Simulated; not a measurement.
Results of a calculation; reference values are marked as such.
The neptunium ion Np2+, configuration [Rn] 5f5. Level of theory: scalar-relativistic Kohn-Sham, RPBE, spin-unpolarised, spherical densities, finite nucleus; Fermi nuclear charge, rms radius 5.7436 fm (a radial shooting solver on a logarithmic mesh with Libxc functionals).

Unscreened Slater integrals over Kohn-Sham orbitals (cm^-1). Empty in this configuration: 7s.

integral,value
"F0(5f,5f)",138830
"F2(5f,5f)",66983
"F4(5f,5f)",43009
"F6(5f,5f)",31310
"F0(5f,6p)",119440
"F2(5f,6p)",55069
"G2(5f,6p)",40420
"G4(5f,6p)",29043
"F0(5f,6s)",136230
"G3(5f,6s)",45268
"F0(5f,5d)",169270
"F2(5f,5d)",76198
"F4(5f,5d)",48014
"G1(5f,5d)",87817
"G3(5f,5d)",53912
"G5(5f,5d)",38338
"F0(5f,7s)",68271
"G3(5f,7s)",5687.4
"F0(6p,6p)",109960
"F2(6p,6p)",60163
"F0(6p,6s)",120370
"G1(6p,6s)",74772
"F0(6p,5d)",134560
"F2(6p,5d)",44074
"G1(6p,5d)",12955
"G3(6p,5d)",12302
"F0(6p,7s)",66629
"G1(6p,7s)",7180.9
"F0(6s,6s)",135980
"F0(6s,5d)",160390
"G2(6s,5d)",27669
"F0(6s,7s)",68359
"G0(6s,7s)",2998.2
"F0(5d,5d)",228340
"F2(5d,5d)",120980
"F4(5d,5d)",82385
"F0(5d,7s)",71247
"G2(5d,7s)",2633.7
"F0(7s,7s)",55124

Derived for the open shells (J is the average intra-shell exchange parameter used in DFT+U). 5f: F4/F2 = 0.642, F6/F2 = 0.467, J = (286 F2 + 195 F4 + 250 F6)/6435 = 5497 cm^-1.

The run behind this took 0.25 s (wall time) on one thread (processor not recorded).
